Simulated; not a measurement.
Reactions of CH$_{7}$AlSeSi, SMILES `[CH3][AlH][SiH2][SeH]`.

Calculated with an electronic-structure code (gas phase, PBE0-D4/def2-TZVP geometries, no zero-point term in ΔE). CCSD(T)/CBS adds triple-zeta CCSD(T) − MP2 to the extrapolated MP2 energy (def2 sets, frozen cores). This one scheme is used for every species. Functionals use def2-TZVPP. def2 core potentials past Kr. For Ge, Se, Te outer-core shells are correlated without core-valence functions, which leaves a few kJ/mol of doubt a bond. Scalar relativity is left out up to krypton. One conformer a species, not always the lowest.

```json
{"reaction": "`[CH3][AlH][SiH2][SeH]` + `CC[TeH]` → `CC([SeH])[TeH]` + `[CH3][AlH][SiH3]`", "CCSD(T)/CBS(def2) (kcal/mol)": "25.0"}
{"reaction": "`[CH3][AlH][SiH2][SeH]` + `[Cl][GeH3]` → `[Cl][GeH2][SeH]` + `[CH3][AlH][SiH3]`", "CCSD(T)/CBS(def2) (kcal/mol)": "2.1"}
{"reaction": "`[CH3][AlH][SiH2][SeH]` + CH₃SH → `[CH3][AlH][S]C` + `[SiH3][SeH]`", "CCSD(T)/CBS(def2) (kcal/mol)": "-25.9"}
{"reaction": "`[CH3][AlH][SiH2][SeH]` + `OCOC[SiH3]` → `OC[SiH2][SeH]` + `[CH3][AlH][O]C[SiH3]`", "CCSD(T)/CBS(def2) (kcal/mol)": "?"}
{"reaction": "`[CH3][AlH][SiH2][SeH]` + HCl → `[CH3][AlH][SiH2]Cl` + H₂Se", "CCSD(T)/CBS(def2) (kcal/mol)": "?"}
{"reaction": "`[CH3][AlH][SiH2][SeH]` + H₂ → `[CH3][AlH][SiH3]` + H₂Se", "CCSD(T)/CBS(def2) (kcal/mol)": "11.0"}
{"reaction": "`[CH3][AlH][SiH2][SeH]` + acetonitrile → `N#CC[SeH]` + `[CH3][AlH][SiH3]`", "CCSD(T)/CBS(def2) (kcal/mol)": "31.1"}
{"reaction": "`[CH3][AlH][SiH2][SeH]` + H–F → `[CH3][AlH][SiH2]F` + H₂Se", "CCSD(T)/CBS(def2) (kcal/mol)": "?"}
{"reaction": "`[CH3][AlH][SiH2][SeH]` + H₂O → `[OH][AlH][SiH2][SeH]` + CH₄", "CCSD(T)/CBS(def2) (kcal/mol)": "-35.2"}
```

Task: Fill in the missing values. (An estimate is asked.)

Result: the program gave: `[CH3][AlH][SiH2][SeH]` + `OCOC[SiH3]` → `OC[SiH2][SeH]` + `[CH3][AlH][O]C[SiH3]`: -36.6 kcal/mol; `[CH3][AlH][SiH2][SeH]` + HCl → `[CH3][AlH][SiH2]Cl` + H₂Se: -6.3 kcal/mol; `[CH3][AlH][SiH2][SeH]` + H–F → `[CH3][AlH][SiH2]F` + H₂Se: -11.4 kcal/mol.

Largest T1 diagnostic: 0.012, for `CC#N`.

Wall times of runs on species here (2 to 14 atoms): PBE0-D4/def2-TZVPP single point (23 runs), 0.05 to 9.6 s each on 2 to 4 threads; PBE0-D4/def2-TZVP relaxation (23 runs), 0.15 s to 7.7 min each on 2 to 4 threads; CCSD(T)/def2-TZVPP single point (23 runs), 0.1 s to 17 min each on 2 to 4 threads, plus one NVIDIA H100 GPU for one of the runs; PBE0-D4/def2-TZVP vibrational analysis (21 runs), 0.15 s to 5.8 min each on 2 to 4 threads. They ran on various AMD EPYC, Arm Neoverse and Intel Xeon processors (where recorded). Some hosts and some GPUs were shared, and the program was a development build.
